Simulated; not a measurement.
Reactions of C4H7ClO, SMILES `CC(O)=C(C)Cl`.

Program: an electronic-structure code. Geometries: PBE0-D4/def2-TZVP. ΔE: electronic, gas phase. CCSD(T)/CBS adds triple-zeta CCSD(T) − MP2 to the extrapolated MP2 energy (def2 sets, frozen cores). This one scheme is used for every species, atoms too. Double bonds are as drawn, so ΔE can hold a change between cis and trans. Open shells (•) are unrestricted, without spin–orbit coupling. Spin–orbit coupling would lower the free atoms: a little for C, Cl, O. Each species was taken in one conformer, which may not be the lowest.

**Question.** Order these by ΔE at CCSD(T)/CBS, lowest first. (Best estimate.)
A. `C/C(O)=C(\C)Cl` + `BC(=C)S` → `BC(=C)SC` + `C/C(O)=C/Cl`
B. `C/C(O)=C(\C)Cl` → `[CH2]` (triplet) + `C/C(Cl)=C\O`
C. `C/C(O)=C(\C)Cl` → `C=C(Cl)OCC`
D. `C/C(O)=C(\C)Cl` → `CC(Cl)/C=C/O`
E. `C/C(O)=C(\C)Cl` → 4 C• + Cl• + 7 H• + O•
F. `C/C(O)=C(\C)Cl` + H₂O → `CC(Cl)=C(O)O` + CH₄
G. `C/C(O)=C(\C)Cl` + H₂ → `C/C(O)=C/Cl` + CH₄
H. `C/C(O)=C(\C)Cl` + CH₄ → `CC(C)=C(C)O` + HCl

**Answer.** G (-58.1 kJ/mol), H (+2.9 kJ/mol), A (+16.9 kJ/mol), D (+27.8 kJ/mol), F (+44.9 kJ/mol), C (+71.1 kJ/mol), B (+471.1 kJ/mol), E (+5206.4 kJ/mol).

Largest T1 diagnostic: 0.012, for `BC(=C)S`.

Wall-clock times of runs on species here: PBE0-D4/def2-TZVP vibrational analysis (10 runs), 0.15 s to 2.6 min each. They ran on 2 to 4 threads of various AMD EPYC, Arm Neoverse and Intel Xeon processors (where recorded), plus one NVIDIA H100 GPU for one of the runs. Some shared hosts and GPUs; development build.
